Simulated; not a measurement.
Reactions of `[SiH3]C=C([SiH3])[SiH3]`.

Program: an electronic-structure code. Geometries: PBE0-D4/def2-TZVP. ΔE: electronic, gas phase. CCSD(T)/CBS is the MP2 limit (def2-TZVPP, def2-QZVPP) plus CCSD(T) − MP2 in def2-TZVPP, frozen cores. This one scheme is used for every species. Double bonds are as drawn, so ΔE can hold a change between cis and trans. Functionals use def2-TZVPP. def2 core potentials past Kr. For Br, Ga, Se, Sn outer-core shells are correlated without core-valence functions, which leaves a few kJ/mol of doubt a bond. Scalar relativity is left out up to krypton. One conformer a species, not always the lowest.

```json
{"reaction": "`[SiH3]C=C([SiH3])[SiH3]` + `C[O][Ga]([OH])[Br]` → `C[O][Ga]([Br])[O][SiH3]` + `C=C([SiH3])[SiH3]`", "CCSD/CBS(def2) (eV)": "-1.19", "PBE0-D4 (eV)": "-1.04", "r2SCAN-D4 (eV)": "-1.11", "MP2/CBS(def2) (eV)": "-1.15"}
{"reaction": "`[SiH3]C=C([SiH3])[SiH3]` + `[OH][Sn]([F])([F])[F]` → `[F][Sn]([F])([F])[O][SiH3]` + `[SiH3]/C=C/[SiH3]`", "CCSD/CBS(def2) (eV)": "-1.15", "PBE0-D4 (eV)": "-0.95", "r2SCAN-D4 (eV)": "-1.03", "MP2/CBS(def2) (eV)": "-1.09"}
{"reaction": "`[SiH3]C=C([SiH3])[SiH3]` + `OB(F)F` → `FB(F)O[SiH3]` + `C=C([SiH3])[SiH3]`", "CCSD/CBS(def2) (eV)": "-1.08", "PBE0-D4 (eV)": "-0.91", "r2SCAN-D4 (eV)": "-0.99", "MP2/CBS(def2) (eV)": "-1.03"}
{"reaction": "`[SiH3]C=C([SiH3])[SiH3]` + `[NH2][Al]([NH2])[OH]` → `[NH2][Al]([NH2])[O][SiH3]` + `C=C([SiH3])[SiH3]`", "CCSD/CBS(def2) (eV)": "-1.35", "PBE0-D4 (eV)": "-1.21", "r2SCAN-D4 (eV)": "-1.29", "MP2/CBS(def2) (eV)": "-1.30"}
{"reaction": "`[SiH3]C=C([SiH3])[SiH3]` + `B1CN1` → `[SiH3]B1CN1` + `C=C([SiH3])[SiH3]`", "CCSD/CBS(def2) (eV)": "-0.13", "PBE0-D4 (eV)": "-0.15", "r2SCAN-D4 (eV)": "-0.14", "MP2/CBS(def2) (eV)": "-0.07"}
{"reaction": "`[SiH3]C=C([SiH3])[SiH3]` + `NC(Cl)=[Se]` → `[SiH3]NC(Cl)=[Se]` + `[SiH3]/C=C/[SiH3]`", "CCSD/CBS(def2) (eV)": "-0.59", "PBE0-D4 (eV)": "-0.48", "r2SCAN-D4 (eV)": "-0.53", "MP2/CBS(def2) (eV)": "-0.60"}
{"reaction": "`[SiH3]C=C([SiH3])[SiH3]` + `O[SiH2]S` → `O[SiH2]S[SiH3]` + `[SiH3]/C=C/[SiH3]`", "CCSD/CBS(def2) (eV)": "-0.73", "PBE0-D4 (eV)": "-0.72", "r2SCAN-D4 (eV)": "-0.73", "MP2/CBS(def2) (eV)": "-0.75"}
{"reaction": "`[SiH3]C=C([SiH3])[SiH3]` + `CO[SiH2]S` → `CO[SiH2]S[SiH3]` + `[SiH3]/C=C/[SiH3]`", "CCSD/CBS(def2) (eV)": "-0.80", "PBE0-D4 (eV)": "-0.80", "r2SCAN-D4 (eV)": "-0.81", "MP2/CBS(def2) (eV)": "-0.83"}
{"reaction": "`[SiH3]C=C([SiH3])[SiH3]` + `CC(=N)O` → `C/C(O)=N\\[SiH3]` + `[SiH3]/C=C/[SiH3]`", "CCSD/CBS(def2) (eV)": "-0.56", "PBE0-D4 (eV)": "-0.50", "r2SCAN-D4 (eV)": "-0.56", "MP2/CBS(def2) (eV)": "-0.55"}
{"reaction": "`[SiH3]C=C([SiH3])[SiH3]` + `[OH][Al]([Cl])[Br]` → `[SiH3][O][Al]([Cl])[Br]` + `C=C([SiH3])[SiH3]`", "CCSD/CBS(def2) (eV)": "-1.30", "PBE0-D4 (eV)": "-1.13", "r2SCAN-D4 (eV)": "-1.20", "MP2/CBS(def2) (eV)": "-1.25"}
```

Question: Give the CCSD(T)/CBS values in the same order. (Best estimate.)

Answer: Computed: -1.14, -1.09, -1.03, -1.30, -0.12, -0.58, -0.71, -0.79, -0.53, -1.24 eV.

Largest T1 diagnostic: 0.016, for `NC(Cl)=[Se]`.

Wall-clock times of runs on species here (5 to 15 atoms): PBE0-D4/def2-TZVPP single point (23 runs), 0.75 to 11 s each on 2 to 8 threads, plus one NVIDIA H100 GPU for 2 of the runs; r2SCAN-D4/def2-TZVPP single point (23 runs), 1.4 to 11 s each on 2 to 8 threads, plus one NVIDIA H100 GPU for 2 of the runs; MP2/def2-QZVPP single point (18 runs), 7 to 39 s each on 2 to 8 threads, plus one NVIDIA H100 GPU for 3 of the runs; CCSD(T)/def2-TZVPP single point (23 runs), 2 s to 4.9 min each on 2 to 8 threads, plus one NVIDIA H100 GPU for 6 of the runs; CCSD(T)/def2-QZVPP single point (5 runs), 14 s to 8.6 min each on 2 to 4 threads, plus one NVIDIA H100 GPU for 3 of the runs; PBE0-D4/def2-TZVP vibrational analysis (18 runs), 20 s to 9.2 min each on 2 to 8 threads, plus one NVIDIA H100 GPU for 3 of the runs. They ran on various AMD EPYC, Arm Neoverse and Intel Xeon processors (where recorded). Some hosts and some GPUs were shared, and the program was a development build.
